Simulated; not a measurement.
Isolated molecules relaxed with PBE0-D4/def2-TZVP; ΔE leaves out vibrations. CCSD(T)/CBS adds triple-zeta CCSD(T) − MP2 to the extrapolated MP2 energy (def2 sets, frozen cores). For Br, Se outer-core shells are correlated without core-valence functions, which leaves a few kJ/mol of doubt a bond. Scalar relativity is left out up to krypton. One conformer a species, not always the lowest. Close contacts that the SMILES don't draw, and that count in the energies: Br···B 2.40 Å in `B[SiH](Br)N=C`.

Reaction (redistribution): `BC(C)[SeH]` + `C=N[SiH](O)Br` → `B[SiH](Br)N=C` + `CC(O)[SeH]`

`BC(C)[SeH]`:

Cartesian coordinates in Å:
```
B -1.184 0.224 -1.097
C -0.186 0.279 0.089
C 0.572 -0.991 0.433
Se 0.972 1.859 -0.058
H -1.572 1.226 -1.623
H -1.632 -0.832 -1.440
H -0.895 0.526 0.903
H 1.306 -1.224 -0.341
H -0.120 -1.835 0.511
H 1.108 -0.902 1.380
H 1.630 1.669 1.244
```

`C=N[SiH](O)Br`:

```xyz
9

C    -0.886    1.540    0.198
N     0.083    0.855   -0.220
Si    0.209   -0.863   -0.081
O     1.654   -1.260    0.549
Br   -0.024   -1.644   -2.143
H    -0.882    2.629    0.082
H    -1.777    1.120    0.690
H    -0.813   -1.497    0.779
H     2.436   -0.880    0.144
```

`B[SiH](Br)N=C`:

Cartesian coordinates in Å:
```
B -0.834 -1.295 1.224
Si 0.432 0.122 0.790
Br -1.790 0.875 0.827
N 1.194 0.268 -0.726
C 0.831 0.714 -1.842
H -1.271 -1.958 0.334
H -1.102 -1.512 2.365
H 1.185 0.954 1.751
H 1.497 0.642 -2.708
H -0.143 1.190 -2.016
```

`CC(O)[SeH]`:

Cartesian coordinates in Å:
```
C 0.117 -0.519 0.853
C 0.349 0.380 -0.340
O -0.542 1.468 -0.368
Se 0.205 -0.575 -2.040
H 0.820 -1.352 0.860
H 0.252 0.048 1.782
H -0.900 -0.917 0.841
H 1.391 0.728 -0.355
H -0.562 1.857 0.513
H -1.130 -1.116 -1.748
```

```tsv
species	HF/def2-TZVPP energy (Eh)
`BC(C)[SeH]`	-2504.35045
`C=N[SiH](O)Br`	-3031.05159
`B[SiH](Br)N=C`	-2981.32332
`CC(O)[SeH]`	-2553.98388
```

Q: Work out ΔE.

A: ΔE = (-2981.32332) + (-2553.98388) − (-2504.35045) − (-3031.05159) = 0.09484 Eh = +249.0 kJ/mol. CCSD(T)/CBS gives +207.6 kJ/mol.

Largest T1 diagnostic among the species: 0.013.

In def2-TZVPP, CCSD(T) changes the Hartree–Fock value by −44.1 kJ/mol (the triples alone add −8.3 kJ/mol) and MP2 changes it by −34.0 kJ/mol. From PBE to PBE0 (25 % exact exchange), in def2-TZVPP and without D4, ΔE moves by +18.4 kJ/mol.

Wall-clock times of runs on species here (9 to 11 atoms): PBE0-D4/def2-TZVPP single point (4 runs), 2.2 to 3.4 s each; PBE0-D4/def2-TZVP relaxation (4 runs), 23 to 66 s each; PBE0-D4/def2-TZVP vibrational analysis, 2.3 min; CCSD(T)/def2-TZVPP single point (4 runs), 1.8 to 3.3 min each. They ran on 4 threads of Arm Neoverse V1 or Arm Neoverse V2 (where recorded). Some hosts were shared with other jobs. The program was a development build.
